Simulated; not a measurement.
A made-up structure of C$_{3}$H$_{4}$Si, closed shell:

| atom | x (Å) | y (Å) | z (Å) |
| --- | --- | --- | --- |
| C1 | -0.2997 | 2.3758 | -0.1109 |
| C2 | -0.1156 | 0.9166 | -0.0428 |
| C3 | 0.0614 | -0.4872 | 0.0227 |
| Si4 | 0.2974 | -2.3574 | 0.1101 |
| H5 | -1.4108 | 2.8637 | -0.1408 |
| H6 | 0.6555 | 3.1244 | -0.1388 |
| H7 | 1.7993 | -3.0421 | 0.1516 |
| H8 | -0.9874 | -3.3939 | 0.1489 |

It is relaxed with PBE-D4/def2-SVP and then PBE0-D4/def2-TZVP. Atoms count as bonded within 1.22 times the sum of their covalent radii (H–H: 0.88 Å). The end point is not checked to be a true minimum.

Question: Does its bonding change? (Judge from chemistry; the calculation decides.)

Answer: By the calculation: No: no bond forms or breaks.

Where it ends: The first stage lowers the energy by 2.16 eV in 6 steps. It ends as C₃H₄Si (C=C=C=[SiH2]):
```
8
angstrom
C -0.2676 2.1212 -0.0990
C -0.1033 0.8185 -0.0381
C 0.0549 -0.4350 0.0205
Si 0.2655 -2.1048 0.0982
H -1.2598 2.5568 -0.1257
H 0.5853 2.7896 -0.1240
H 1.6065 -2.7162 0.1351
H -0.8816 -3.0302 0.1329
```

For scale, one of the runs: PBE0-D4/def2-TZVP relaxation, 154 basis functions, launched by `dft run in.yaml --threads 2 --pin off --events-out ev --progress --plain --max-ram 4352MiB`. The run took about 25 s on 2 CPU threads of an Arm Neoverse V1 (shared host).
